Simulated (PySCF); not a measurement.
Bonds (- single, = double, # triple, : aromatic): C1-C2, C2:C3, C3:N4, N4:P5, P5:C6, C6-C7, C6:C8, C8:C2. C1 carries H9, H10, H11; C3 carries H12; C7 carries H13, H14, H15; C8 carries H16.

Geometry: PBE0-D3(BJ)/def2-SVP; GIAO shifts from PySCF, gas phase, non-relativistic, averaged over equivalent atoms.

At B3LYP/pcSseg-1 (183 basis functions, 20 s wall time on 1 thread of an Intel Xeon Platinum 8375C, shared host):
```tsv
atoms	δ (ppm)
C6	186.5
C3	161.8
C8	145.5
C2	135.5
C1	22.9
C7	21.7
N4	430.3
P5	284.3
H12	9.32
H16	7.64
H13/H14/H15	2.58
H9/H10/H11	2.45
```

δ = σ(ref) − σ, references computed at the same level: ¹³C (σ = 179.24 ppm) and ¹H (σ = 31.38 ppm) against TMS; NH3 for ¹⁵N (σ = 263.54 ppm); ³¹P (σ = 297.42 ppm) vs H3PO4.

Estimate the result of repeating the calculation with BLYP/pcSseg-1.

Answers


| atoms | δ at BLYP/pcSseg-1 | change |
| --- | --- | --- |
| C6 | 183.2 | -3.3 |
| C3 | 158.9 | -2.9 |
| C8 | 142.2 | -3.3 |
| C2 | 133.3 | -2.2 |
| C1 | 23.7 | +0.8 |
| C7 | 22.6 | +0.9 |
| N4 | 422.9 | -7.4 |
| P5 | 274.4 | -9.9 |
| H12 | 9.29 | -0.03 |
| H16 | 7.48 | -0.16 |
| H13/H14/H15 | 2.55 | -0.03 |
| H9/H10/H11 | 2.41 | -0.04 |

Scale: ¹³C (175.31 ppm) and ¹H (31.36 ppm) vs TMS; NH3 for ¹⁵N (262.57 ppm); H3PO4 for ³¹P (285.49 ppm) (reference shieldings calculated alike).

The largest change is at P5 (phosphorus bonded to C, N, in a 6-membered ring). Cost: 183 basis functions, 35 s wall time on 1 thread of an Intel Xeon Platinum 8375C, shared host. The order of the carbon signals is the same at both levels.

Experimental scales use liquid or dissolved standards, which lie at an offset from isolated NH3 (liquid NH3: subtract about 20 ppm) and H3PO4. Unscaled 15N shifts of sp2 nitrogen come out 20 to 40 ppm too high even then.
